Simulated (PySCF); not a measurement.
**FrO at BP86**

Computed with BP86; Fr cc-pVTZ-X2C, O cc-pVTZ-DK; spin-free X2C with a Gaussian nucleus (PySCF 2.14).

```json
{"state": "doublet, unpaired electrons σ ↑", "bond length": "2.331 Å", "harmonic wavenumber": "355 cm⁻¹", "force constant": "1.11 mdyn/Å", "rotational constant Be": "0.2079 cm⁻¹", "anharmonicity ωexe": "1.46 cm⁻¹", "vibration–rotation constant αe": "0.00136 cm⁻¹", "bond order (Mayer)": "1.09", "dipole moment (positive dipole means Fr(−)O(+))": "-7.03 D"}
```

Spin–orbit coupling is left out, which matters for elements this heavy, above all for dissociation energies. The state was picked by a PBE0 search and need not be the measured ground state.
